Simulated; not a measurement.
Species: Cm LXIX. Configuration: [Ar] 3d10.

All-electron calculation, Dirac Kohn-Sham, BLYP, spin-unpolarised, spherical densities, finite nucleus; Fermi nuclear charge, rms radius 5.8153 fm. Program: a radial shooting solver on a logarithmic mesh with Libxc functionals.

Energy parts (eV):
total: -735887.44
kinetic: 943976.07
electron-nucleus: -1776454.54
Hartree: 105945.01
exchange-correlation: -9353.98

Orbitals (lengths in bohr, moments of r in powers of bohr; r(max) is where P^2 peaks):
[
 {"orbital": "1s1/2", "occ.": "2", "eigenvalue (eV)": "-132969.7", "<r>": "0.01281", "r(max)": "0.007510", "<1/r>": "132.4", "small-component weight": "1.41e-01"},
 {"orbital": "2s1/2", "occ.": "2", "eigenvalue (eV)": "-28853.41", "<r>": "0.05276", "r(max)": "0.04539", "<1/r>": "33.91", "small-component weight": "3.36e-02"},
 {"orbital": "2p1/2", "occ.": "2", "eigenvalue (eV)": "-28078.46", "<r>": "0.04241", "r(max)": "0.03195", "<1/r>": "33.92", "small-component weight": "3.38e-02"},
 {"orbital": "2p3/2", "occ.": "4", "eigenvalue (eV)": "-23306.93", "<r>": "0.05312", "r(max)": "0.04138", "<1/r>": "24.02", "small-component weight": "2.81e-02"},
 {"orbital": "3s1/2", "occ.": "2", "eigenvalue (eV)": "-10459.18", "<r>": "0.1352", "r(max)": "0.1272", "<1/r>": "12.56", "small-component weight": "1.21e-02"},
 {"orbital": "3p1/2", "occ.": "2", "eigenvalue (eV)": "-10113.51", "<r>": "0.1263", "r(max)": "0.1171", "<1/r>": "12.48", "small-component weight": "1.20e-02"},
 {"orbital": "3p3/2", "occ.": "4", "eigenvalue (eV)": "-8946.286", "<r>": "0.1440", "r(max)": "0.1350", "<1/r>": "9.852", "small-component weight": "1.05e-02"},
 {"orbital": "3d3/2", "occ.": "4", "eigenvalue (eV)": "-8420.134", "<r>": "0.1235", "r(max)": "0.1030", "<1/r>": "9.722", "small-component weight": "1.03e-02"},
 {"orbital": "3d5/2", "occ.": "6", "eigenvalue (eV)": "-8183.837", "<r>": "0.1286", "r(max)": "0.1077", "<1/r>": "9.217", "small-component weight": "9.88e-03"}
]

The highest occupied level is 3d5/2 at -8183.8 eV. The electron density at the nucleus is 8.577e+06 e/bohr^3. Summed over all electrons, <r^2> = 0.3875 bohr^2, which gives a Langevin (diamagnetic) susceptibility term of -0.307 x 10^-6 cm^3/mol.

Timing: the calculation behind this needed 0.09 s (wall time) on one thread (processor not recorded).
